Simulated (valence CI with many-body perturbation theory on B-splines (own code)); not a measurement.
## Ra82+: what each term of the Hamiltonian does

Calculated by relativistic CI+MBPT: four valence electrons over a frozen Dirac-Fock core [He], radial functions for each j: 11 s, 11 p, 9 d, 7 f, 5 g, 2 h, 1 i, with the one-electron correlation potential Σ1, the two-electron term Σ2, the three-electron term Σ3, Breit, model QED; selected CI, second order for the rest (own B-spline code, finite nucleus).

No measured spectrum was set against this ion. As an estimate, large intervals hold to a few tenths of a per cent, small ones and those within an open d or f shell to about a per cent. Among the levels kept, up to 280 cm⁻¹ of a level comes from second order outside the variational space, and about a tenth of that is noise between levels of different J, which matters for small intervals.

Each rung adds one term. CI alone is the Dirac-Coulomb CI over the frozen core; QED comes last and gives the full result, which names the levels. Energies are above (2s^2 2p1/2^2) J=0 on the same rung, in eV.

Levels are named by their leading jj configuration (3d3/2^4 stands for four electrons in 3d with j = 3/2), which in mixed levels can hold well under half, so a name can repeat and another be missing. Letters in brackets count levels of one name in rising energy.

```tsv
Level	CI alone	Σ1	Σ2	Σ3	Breit	QED	Full
(2s^2 2p1/2 2p3/2) J=1	3250	+0.4	0.0	-0.1	-44.6	+2.5	3208
(2s^2 2p1/2 2p3/2) J=2	3281	+0.4	0.0	-0.1	-58.7	+2.5	3225
(2s 2p1/2^2 2p3/2) J=2	3666	-0.1	-0.3	-0.1	-19.2	-31.5	3615
(2s 2p1/2^2 2p3/2) J=1	3773	-0.1	-0.5	-0.2	-13.0	-31.6	3727
(2s^2 2p3/2^2) J=2	6561	+0.8	0.0	-0.1	-92.0	+4.6	6474
(2s^2 2p3/2^2) J=0	6627	+0.8	+0.1	-0.2	-76.3	+4.5	6556
(2s 2p1/2 2p3/2^2) J=2 [a]	6877	+0.3	-0.2	-0.1	-58.5	-29.1	6790
(2s 2p1/2 2p3/2^2) J=3	6947	+0.3	-0.3	-0.2	-81.2	-29.1	6836
(2s 2p1/2 2p3/2^2) J=0	7001	+0.3	-0.2	-0.2	-45.9	-29.1	6925
(2s 2p1/2 2p3/2^2) J=1 [a]	7039	+0.3	-0.5	-0.3	-56.0	-29.2	6954
(2s 2p1/2 2p3/2^2) J=2 [b]	7059	+0.3	-0.5	-0.3	-69.3	-29.2	6960
(2s 2p1/2 2p3/2^2) J=1 [b]	7051	+0.3	-0.3	-0.2	-55.3	-29.1	6966
(2p1/2^2 2p3/2^2) J=2	7483	-0.2	-0.9	-0.3	-28.6	-62.7	7391
(2p1/2^2 2p3/2^2) J=0	7551	-0.2	-0.8	-0.3	-12.7	-62.7	7474
(2s 2p3/2^3) J=2	10259	+0.7	-0.2	-0.2	-100.0	-26.7	10133
(2s 2p3/2^3) J=1	10365	+0.7	-0.4	-0.3	-94.2	-26.7	10244
(2p1/2 2p3/2^3) J=1	10749	+0.2	-0.7	-0.3	-62.6	-60.8	10625
(2p1/2 2p3/2^3) J=2	10781	+0.2	-0.6	-0.3	-76.7	-60.8	10643
(2p3/2^4) J=0	14090	+0.6	-0.5	-0.3	-98.9	-58.5	13933
```

The middle columns are the shifts that each term adds.

(1) How does the ionisation energy move along the ladder, and which term matters most?

## Answers

(1) CI alone 27910, + Σ1 27911, + Σ2 27911, + Σ3 27911, + Breit 27835, + QED 27832 eV. The largest step is Breit, -76 eV. NIST lists 27830 ± 170 eV (theoretical).

The run behind this needed 3.9 min (wall time) on one thread of Arm Neoverse V1. The host was shared with other jobs, which can slow a run.
